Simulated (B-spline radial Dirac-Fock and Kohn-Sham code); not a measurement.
# Elastic scattering of 69.6 keV electrons by the Mc atom

Calculated with a B-spline atomic structure program, using relativistic (Dirac) partial waves in the static field of the Dirac-Fock atom with Furness-McCarthy exchange, without polarisation or absorption potentials.

The run's input, task.json:

```json
{"items": [{
  "Z": 115,
  "q": 0,
  "cfg": [[1, 0, 2], [2, 0, 2], [2, 1, 6], [3, 0, 2], [3, 1, 6], [3, 2, 10], [4, 0, 2], [4, 1, 6], [4, 2, 10], [4, 3, 14], [5, 0, 2], [5, 1, 6], [5, 2, 10], [5, 3, 14], [6, 0, 2], [6, 1, 6], [6, 2, 10], [7, 0, 2], [7, 1, 3]],
  "A": 290,
  "rrms": 6.1036,
  "do": "elastic",
  "energies": [[69600.0, 0]],
  "theta": [5, 10, 15, 20, 25, 30, 35, 40, 45, 50, 55, 60, 65, 70, 75, 80, 85, 90, 95, 100, 105, 110, 115, 120, 125, 130, 135, 140, 145, 150, 155, 160, 165, 170, 175]
}]}
```

Run with: `python xray2_run.py task.json out`

| θ (°) | dσ/dΩ (Å²/sr) | Sherman function |
| --- | --- | --- |
| 5 | 1.57 | 0.001 |
| 10 | 0.183 | 0.002 |
| 15 | 0.0501 | 0.000 |
| 20 | 0.0205 | -0.010 |
| 25 | 0.0101 | -0.021 |
| 30 | 0.00549 | -0.026 |
| 35 | 0.00320 | -0.017 |
| 40 | 0.00197 | 0.012 |
| 45 | 0.00127 | 0.065 |
| 50 | 0.000861 | 0.136 |
| 55 | 0.000609 | 0.215 |
| 60 | 0.000452 | 0.283 |
| 65 | 0.000352 | 0.319 |
| 70 | 0.000286 | 0.308 |
| 75 | 0.000243 | 0.246 |
| 80 | 0.000214 | 0.137 |
| 85 | 0.000195 | -0.004 |
| 90 | 0.000182 | -0.159 |
| 95 | 0.000174 | -0.312 |
| 100 | 0.000169 | -0.449 |
| 105 | 0.000167 | -0.562 |
| 110 | 0.000166 | -0.646 |
| 115 | 0.000167 | -0.700 |
| 120 | 0.000169 | -0.726 |
| 125 | 0.000172 | -0.728 |
| 130 | 0.000175 | -0.708 |
| 135 | 0.000179 | -0.671 |
| 140 | 0.000183 | -0.620 |
| 145 | 0.000186 | -0.558 |
| 150 | 0.000190 | -0.489 |
| 155 | 0.000193 | -0.414 |
| 160 | 0.000196 | -0.335 |
| 165 | 0.000198 | -0.254 |
| 170 | 0.000199 | -0.170 |
| 175 | 0.000200 | -0.085 |

The total elastic cross section is 0.427 Å², the first transport cross section 0.00457 Å² and the second, weighted with (3/2) sin²θ, 0.00865 Å². The mean deflection is ⟨1 − cos θ⟩ = 0.0107, and 0.26 % of the collisions scatter beyond 90°.

On this grid of angles the cross section has a minimum near 110°.
